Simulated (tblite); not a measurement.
Compound: C₇H₁₀OSi.
Bonds: C1–C2 (double), C2–C3, C3–C4, C4–C5 (double), C5–C6, C6–O7 (double), C6–Si8, Si8–C9, C4–C9. Hydrogens: H10, H11 on C1; H12 on C2; H13, H14 on C3; H15 on C5; H16, H17 on Si8; H18, H19 on C9.

Computed geometry: GFN2-xTB, gas phase.

Q: List the bond lengths, angles and torsions at this level.

A: 
```json
{"bond": "C1=C2", "length (pm)": "131.9", "order": "double"}
{"bond": "C2–C3", "length (pm)": "150.2", "order": "single"}
{"bond": "C3–C4", "length (pm)": "150.0", "order": "single"}
{"bond": "C4=C5", "length (pm)": "133.9", "order": "double"}
{"bond": "C5–C6", "length (pm)": "146.3", "order": "single"}
{"bond": "C6=O7", "length (pm)": "121.4", "order": "double"}
{"bond": "C6–Si8", "length (pm)": "192.9", "order": "single"}
{"bond": "Si8–C9", "length (pm)": "191.0", "order": "single"}
{"bond": "C4–C9", "length (pm)": "150.0", "order": "single"}
{"bond": "C1–H10", "length (pm)": "107.7", "order": "single"}
{"bond": "C1–H11", "length (pm)": "107.8", "order": "single"}
{"bond": "C2–H12", "length (pm)": "108.2", "order": "single"}
{"bond": "C3–H13, C3–H14", "length (pm)": "109.3", "order": "single"}
{"bond": "C5–H15", "length (pm)": "108.0", "order": "single"}
{"bond": "Si8–H16, Si8–H17", "length (pm)": "146.1", "order": "single"}
{"bond": "C9–H18, C9–H19", "length (pm)": "109.2", "order": "single"}
```

Bonds in one row agree within 1 pm and their mean is given. Orders are formal, as drawn. A selection of angles:
```json
{"angle": "C1–C2–C3", "degrees": "124.4"}
{"angle": "C2–C3–C4", "degrees": "110.0"}
{"angle": "C3–C4–C5", "degrees": "123.7"}
{"angle": "C3–C4–C9", "degrees": "117.5"}
{"angle": "C5–C4–C9", "degrees": "118.7"}
{"angle": "C4–C5–C6", "degrees": "117.4"}
{"angle": "C5–C6–O7", "degrees": "124.5"}
{"angle": "C5–C6–Si8", "degrees": "107.3"}
{"angle": "O7–C6–Si8", "degrees": "128.2"}
{"angle": "C6–Si8–C9", "degrees": "90.8"}
{"angle": "C4–C9–Si8", "degrees": "105.8"}
```

Dihedral angles: C1–C2–C3–C4 -117° (anticlinal); C2–C3–C4–C5 -110° (anticlinal); C3–C4–C5–C6 179° (antiperiplanar); C4–C5–C6–O7 180° (antiperiplanar); C5–C6–Si8–C9 0° (synperiplanar); C6–Si8–C9–C4 0° (synperiplanar); C3–C4–C9–Si8 -179° (antiperiplanar). The mirror-image conformer, all signs reversed, is as good.

The C–C distances run from 1.319 Å (C1=C2, drawn double) to 1.502 Å (C2–C3, drawn single), a spread of 0.183 Å. The 5-membered ring C4–C5–C6–Si8–C9 has internal angles of 90.8° to 118.7°; it is planar, 0.00 Å rms from its mean plane, widest ring torsion 0°. Of the pairs four or more bonds apart, C2···H18 is among the closest relative to their van der Waals radii: 2.78 Å, 96 % of the sum of Bondi's values. Si8 (SiH2 silicon) has angles from 90.8° to 113.2°.

Point group: C1 (no symmetry element, even within 0.4 Å). Its GFN2-xTB frequencies are all real (lowest 24 cm⁻¹). The numbers are those of one conformer. 3 starts were optimised and ended at 0.00, 0.01 and 0.47 kcal/mol (GFN2-xTB); the lowest of these is shown.

Hardware: an Intel Xeon 6975P-C with one thread, on a shared host. Cost: 0.61 s wall. This is the geometry optimisation.
